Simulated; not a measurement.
The numbers below are computed, except where a source is named.
Species: neutral curium. Configuration: [Rn] 5f5 6d1 7s1.5 7p2.5 (fractional occupations, a model configuration). Level of theory: Dirac Kohn-Sham, LDA (Slater exchange, Perdew-Wang correlation), spin-unpolarised, spherical densities, finite nucleus; open shells fill j = l - 1/2 first; Fermi nuclear charge, rms radius 5.8153 fm (a radial shooting solver on a logarithmic mesh with Libxc functionals).

X-ray form factor f0, the Fourier transform of the density (f0(0) = 96):

sin(theta)/lambda (1/angstrom)  f0 (electrons)
0.05                                    93.994
0.1                                     89.608
0.15                                    84.910
0.2                                     80.419
0.25                                    76.079
0.3                                     71.888
0.4                                     64.247
0.5                                     57.834
0.6                                     52.486
0.8                                     43.959
1                                       37.426
1.25                                    31.137
1.5                                     26.150
2                                       19.003

Time and hardware: the run behind this took 0.27 s (wall time) on one thread (processor not recorded).
